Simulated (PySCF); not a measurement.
Method: delta-SCF UKS SCAN, pcX-2 on the ionised atom, pcseg-1 elsewhere, spin-free X2C in PySCF. Geometries: PBE0-D3(BJ)/def2-SVP; isolated species, one conformer each. Values against the vacuum level.

(1) Rank by computed C 1s binding energy, lowest first.
A. C8 in `[CH:1]#[C:2][Ge@@H:3]1[CH2:4][CH2:5][CH2:6][C@@H:7]([CH3:8])[CH2:9]1`
B. C1 in `[CH3:1][C:2](=[S:3])[B:4]1[O:5][CH2:6][CH2:7][O:8]1`
C. C3 in `[Cl:1][CH2:2][CH2:3][O:4][CH:5]1[CH2:6][CH2:7]1`
D. C7 in `[CH3:1][C:2](=[O:3])[NH:4][SiH2:5][N:6]([CH3:7])[CH3:8]`

Answers

(1) A (290.39 eV), B (290.83 eV), D (291.59 eV), C (292.43 eV).

The highest is bonded to O, C and 2 H, the lowest to C and 3 H; the range is 2.04 eV.

Time and hardware: 4 timed runs behind this needed 78 s to 6.4 min of wall time each, on one thread of various Arm Neoverse and Intel Xeon processors (where recorded). Some shared hosts.
